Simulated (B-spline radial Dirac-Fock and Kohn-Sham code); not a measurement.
## Elastic scattering of 66.9 eV electrons by the free polonium atom

Method: relativistic (Dirac) partial waves in the static field of the Dirac-Fock atom with Furness-McCarthy exchange, without polarisation or absorption potentials. Computed with an atomic code on a B-spline grid. Below a few hundred eV the neglected polarisation potential matters, most of all at small angles.

The run's input, task.json:

```json
{"items": [{
  "Z": 84,
  "q": 0,
  "cfg": [[1, 0, 2], [2, 0, 2], [2, 1, 6], [3, 0, 2], [3, 1, 6], [3, 2, 10], [4, 0, 2], [4, 1, 6], [4, 2, 10], [4, 3, 14], [5, 0, 2], [5, 1, 6], [5, 2, 10], [6, 0, 2], [6, 1, 4]],
  "A": 209,
  "rrms": 5.5628,
  "do": "elastic",
  "energies": [[66.9, 0]],
  "theta": [0, 0.5, 1, 2, 4, 8, 12, 16, 24, 32, 45, 60, 75, 90, 105, 120, 135, 150, 165, 180]
}]}
```

Run with: `python xray2_run.py task.json out`

| θ (°) | dσ/dΩ (a₀²/sr) | Sherman function |
| --- | --- | --- |
| 0 | 38.0 | 0.000 |
| 0.5 | 38.0 | -0.001 |
| 1 | 37.9 | -0.001 |
| 2 | 37.4 | -0.003 |
| 4 | 35.6 | -0.006 |
| 8 | 29.2 | -0.012 |
| 12 | 21.3 | -0.021 |
| 16 | 14.2 | -0.033 |
| 24 | 6.25 | -0.044 |
| 32 | 4.41 | 0.013 |
| 45 | 3.35 | 0.138 |
| 60 | 1.61 | 0.259 |
| 75 | 0.963 | 0.016 |
| 90 | 1.03 | -0.284 |
| 105 | 1.79 | -0.152 |
| 120 | 2.00 | -0.035 |
| 135 | 0.647 | 0.059 |
| 150 | 0.378 | -0.027 |
| 165 | 3.12 | -0.018 |
| 180 | 5.14 | 0.000 |

Q: What integrated cross sections go with this distribution?

A: The total elastic cross section is 29.8 a₀², the first transport cross section 18.6 a₀² and the second, weighted with (3/2) sin²θ, 20.3 a₀². The mean deflection is ⟨1 − cos θ⟩ = 0.624, and 31 % of the collisions scatter beyond 90°.

On this grid of angles the cross section has minima near 75°, 150°, from interference among the few low partial waves with large phase shifts.
